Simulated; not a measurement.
A set of 12 reactions (substitution), with CCSD(T)/CBS values in kJ/mol:

```tsv
reaction	ΔE
`FCC(F)C(F)F` + `BCO` → `BCOC(F)F` + `FCCF`	-5.0
`N[SiH2]OCF` + NH₃ → `NCO[SiH2]N` + H–F	-5.9
`C[SiH2]C(C)O` + H–F → `C[SiH2]C(C)F` + H₂O	-5.5
`BC[SiH](N)F` + NH₃ → `NC[SiH](N)F` + BH₃	119.0
`CC1(Br)CO1` + HCl → `ClC1(Br)CO1` + CH₄	46.4
`O=CCC1CO1` + `SS` → `SSC1CO1` + `CC=O`	-3.5
`CC([SiH3])[SiH3]` + H₂S → `CC([SiH3])S` + SiH₄	44.9
`CN(C)c1ccccc1` + `OCS` → `CSCO` + `CNc1ccccc1`	-40.7
`O=CCC1CO1` + NH₃ → `NC=O` + `CC1CO1`	-47.8
`C=C[SiH2][SiH2]C` + `CC[SiH2]S` → `CC[SiH2]SC` + `C=C[SiH2][SiH3]`	50.3
`C[Si](N)(N)Cl` + `C=C(C)C(=O)O` → `C=C(C)C(=O)OC` + `N[SiH](N)Cl`	92.0
`C[CH]([SiH3])[AlH][F]` + HBr → `CC([SiH3])Br` + `[F][AlH2]`	50.5
```

Computed with an electronic-structure code on PBE0-D4/def2-TZVP structures; ΔE is electronic, products minus reactants. CBS: MP2 limit from def2 TZ/QZ plus the TZ coupled-cluster correction, frozen cores. This one scheme is used for every species. DFT in def2-TZVPP. B3LYP here is the variant with VWN-RPA as its local correlation; programs differ in this. For Br outer-core shells are correlated without core-valence functions, which leaves a few kJ/mol of doubt a bond. Scalar relativity is left out up to krypton. One conformer a species, not always the lowest. Close contacts that the SMILES don't draw, and that count in the energies: O···B 1.68 Å in `BCO`.

(1) Give the mean, mean absolute and largest difference (level minus CCSD(T)/CBS, kJ/mol) for: PBE-D4, r2SCAN-D4, PBE0-D4, B3LYP-D4, PBE, r2SCAN, B3LYP, HF/def2-TZVPP, MP2/def2-TZVPP, SCS-MP2/def2-TZVPP, CCSD(T)/def2-TZVPP, SCS-MP2/def2-QZVPP, HF/CBS(def2), CCSD/CBS(def2). (Best estimate.)

The largest T1 diagnostic in the set is 0.016, for `NC=O` (customary mark 0.02).

CCSD(T)/CBS is a level of theory with its own doubt, and the functionals carry their triple-zeta basis error, so these figures describe this set and don't rank the functionals.

Results:

(1) The calculation gave: 
```
             level  mean  mean absolute  largest
            PBE-D4  -2.9            5.5    -17.3
         r2SCAN-D4  -1.6            5.8    -17.1
           PBE0-D4  -1.4            3.6    -14.2
          B3LYP-D4  -4.1            5.6    -13.5
               PBE  -3.5            6.5    -20.2
            r2SCAN  -1.9            6.1    -18.2
             B3LYP  -4.9            7.2    -17.9
     HF/def2-TZVPP  -6.3           12.1    -42.2
    MP2/def2-TZVPP   0.6            2.5      5.3
SCS-MP2/def2-TZVPP  -1.4            2.3     -5.8
CCSD(T)/def2-TZVPP   0.7            1.7      4.0
SCS-MP2/def2-QZVPP  -1.7            1.9     -4.3
      HF/CBS(def2)  -6.4           12.2    -43.6
    CCSD/CBS(def2)   0.0            1.7     -5.4
```

Wall-clock times of runs on species here (2 to 20 atoms): PBE-D4/def2-TZVPP single point (44 runs), 0.2 to 7 s each on 2 to 4 threads, plus one NVIDIA H100 GPU for 4 of the runs; r2SCAN-D4/def2-TZVPP single point (44 runs), 0.45 to 8.5 s each on 2 to 4 threads, plus one NVIDIA H100 GPU for 4 of the runs; MP2/def2-QZVPP single point (31 runs), 5.5 to 47 s each on 2 to 4 threads, plus one NVIDIA H100 GPU for 4 of the runs; PBE0-D4/def2-TZVP vibrational analysis (38 runs), 0.8 s to 4.8 min each on 2 to 4 threads. They ran on various AMD EPYC, Arm Neoverse and Intel Xeon processors (where recorded). Some hosts and some GPUs were shared with other jobs. The program was a development build.
